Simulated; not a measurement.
**Ligand exchange: C3H9Al + Nb(OH)3O → C2H7AlO + Nb(CH3)(OH)2O**

Species: C3H9Al `C[CH2][AlH][CH3]`, singlet; Nb(OH)3O, singlet; C2H7AlO `C[CH2][AlH][OH]`, singlet; Nb(CH3)(OH)2O, singlet. The partners trade CH3 for OH: Al–CH3 and Nb–OH bonds give way to Al–OH and Nb–CH3.

Shapes, held fixed at every level: PBE0-D4/def2-TZVP. Flexible molecules stand in one conformer, not always the lowest. Programs: an electronic-structure code. The zero-point and thermal change to 298 K, harmonic and unscaled (PBE0-D4/def2-TZVP), is +1.3 kJ/mol.

(1) Estimate ΔH(298 K) of this reaction.

## Answers

(1) The highest level, CCSD(T)/def2-TZVPP, gives ΔH(298 K) = -4.9 kJ/mol; the levels span -5.5 to +8.9. They disagree on the sign: 5 of 8 are positive. The column of differences is taken from that level and isn't an error. No measured value is set beside it here. For atoms past krypton def2 sets carry core potentials with scalar relativity. Correlated rows may include outer-core shells of Nb, which these sets cover unevenly.

| level | kind | ΔH(298 K) (kJ/mol) | less CCSD(T)/def2-TZVPP |
| --- | --- | --- | --- |
| HF/def2-SVP | Hartree–Fock | +8.9 | +13.8 |
| SPW92/def2-TZVPP | LDA | +6.1 | +11.0 |
| BHLYP-D4/def2-TZVPP | global hybrid | -1.3 | +3.6 |
| wB97M-V/def2-TZVPP | range-separated hybrid | +0.8 | +5.7 |
| MP2/def2-SVP | perturbation theory | +5.4 | +10.3 |
| CCSD/def2-SVP | coupled cluster or CI | +3.9 | +8.8 |
| CCSD/def2-TZVPP | coupled cluster or CI | -5.5 | -0.6 |
| CCSD(T)/def2-TZVPP | coupled cluster or CI | -4.9 | 0.0 |

Time and hardware: 24 timed runs behind this (inputs of 8 to 13 atoms) needed 1 s to 5.2 min of wall time each (median 8.3 s), on 2 to 4 threads of various Arm Neoverse and Intel Xeon processors (where recorded). For example: BHLYP-D4/def2-TZVPP single point (4 runs), 1.9 to 3.6 s each; CCSD(T)/def2-TZVPP single point (4 runs), 38 s to 5.2 min each. Each time covers all that its run computed. Some hosts were shared, and the program was a development build.
